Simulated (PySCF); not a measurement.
Isomers of C5H10O2, mass 102.068 u with the commonest isotopes. Level of theory: PBE0-D3(BJ)/def2-SVP geometry optimisation, gas phase in PySCF 2.14.0. One conformer each, none proved a minimum here; rigid rotors.

**Question.** Order these by out-of-plane moment Σ m c² = (Ia + Ib − Ic)/2, smallest first.
A. `[CH3:1][C:2](=[O:3])[O:4][CH:5]([CH3:6])[CH3:7]` with C1–C2–O4–C5 180°, C2–O4–C5–C6 154°
B. `[CH3:1][C@H:2]1[CH2:3][CH2:4][O:5][CH2:6][O:7]1` with C1–C2–C3–C4 172°, C2–C3–C4–O5 -53°, C3–C4–O5–C6 56°, C4–O5–C6–O7 -61° (4-methyl-1,3-dioxane)
C. `[CH3:1][CH:2]([CH3:3])[CH2:4][O:5][CH:6]=[O:7]` with C1–C2–C4–O5 -58°, C2–C4–O5–C6 -85°, C4–O5–C6–O7 0° (isobutyl formate)
D. `[CH3:1][O:2][C:3](=[O:4])[CH:5]([CH3:6])[CH3:7]` with C1–O2–C3–O4 -1°, O2–C3–C5–C6 171°
E. `[OH:1][CH2:2][C@@H:3]1[CH2:4][CH2:5][CH2:6][O:7]1` with H–O1–C2–C3 -47°, O1–C2–C3–C4 172°, C2–C3–C4–C5 -139°, C3–C4–C5–C6 34°, C4–C5–C6–O7 -37°, C5–C6–O7–C3 26° (tetrahydrofurfuryl alcohol)

**Answer.** B (13.37 u·Å²), E (15.65 u·Å²), D (17.99 u·Å²), A (30.18 u·Å²), C (33.96 u·Å²).

**Question.** Order these by dipole moment, smallest first.
A. `[CH3:1][CH:2]([CH3:3])[CH2:4][O:5][CH:6]=[O:7]` with C1–C2–C4–O5 -58°, C2–C4–O5–C6 -85°, C4–O5–C6–O7 0°
B. `[CH3:1][C@H:2]1[CH2:3][CH2:4][O:5][CH2:6][O:7]1` with C1–C2–C3–C4 172°, C2–C3–C4–O5 -53°, C3–C4–O5–C6 56°, C4–O5–C6–O7 -61°
C. `[OH:1][CH2:2][C@@H:3]1[CH2:4][CH2:5][CH2:6][O:7]1` with H–O1–C2–C3 -47°, O1–C2–C3–C4 172°, C2–C3–C4–C5 -139°, C3–C4–C5–C6 34°, C4–C5–C6–O7 -37°, C5–C6–O7–C3 26° (tetrahydrofurfuryl alcohol)

**Answer.** A (1.76 D), B (1.93 D), C (2.98 D).

**Question.** Order these by rotational constant C, smallest first.
A. `[CH3:1][O:2][C:3](=[O:4])[CH:5]([CH3:6])[CH3:7]` with C1–O2–C3–O4 -1°, O2–C3–C5–C6 171°
B. `[CH3:1][C@H:2]1[CH2:3][CH2:4][O:5][CH2:6][O:7]1` with C1–C2–C3–C4 172°, C2–C3–C4–O5 -53°, C3–C4–O5–C6 56°, C4–O5–C6–O7 -61°
C. `[OH:1][CH2:2][C@@H:3]1[CH2:4][CH2:5][CH2:6][O:7]1` with H–O1–C2–C3 -47°, O1–C2–C3–C4 172°, C2–C3–C4–C5 -139°, C3–C4–C5–C6 34°, C4–C5–C6–O7 -37°, C5–C6–O7–C3 26° (tetrahydrofurfuryl alcohol)
D. `[CH3:1][CH:2]([CH3:3])[CH2:4][O:5][CH:6]=[O:7]` with C1–C2–C4–O5 -58°, C2–C4–O5–C6 -85°, C4–O5–C6–O7 0° (isobutyl formate)

**Answer.** D (1424 MHz), A (1467 MHz), C (1570 MHz), B (1754 MHz).

```csv
SMILES,point group,Ia (u·Å²),Ib (u·Å²),Ic (u·Å²),κ,μa (D),μb (D),μc (D)
CC(C)COC=O,C1,108.11,314.80,355.00,-0.89,1.28,0.99,0.69
OC[C@@H]1CCCO1,C1,88.15,264.98,321.84,-0.84,2.80,0.83,0.55
COC(=O)C(C)C,C1,107.28,273.23,344.53,-0.76,0.30,1.60,0.57
CC(=O)OC(C)C,C1,106.01,296.54,342.20,-0.86,0.86,1.41,0.86
C[C@H]1CCOCO1,C1,103.97,210.88,288.11,-0.59,0.72,1.30,1.24
```

Timing: 5 timed runs behind this (PBE0-D3(BJ)/def2-SVP geometry optimisation; inputs of 17 atoms) needed 52 s to 2.4 min of wall time each (median 70 s), on one thread of AMD EPYC 7R43 (where recorded). Some hosts were shared with other jobs, which can slow a run.
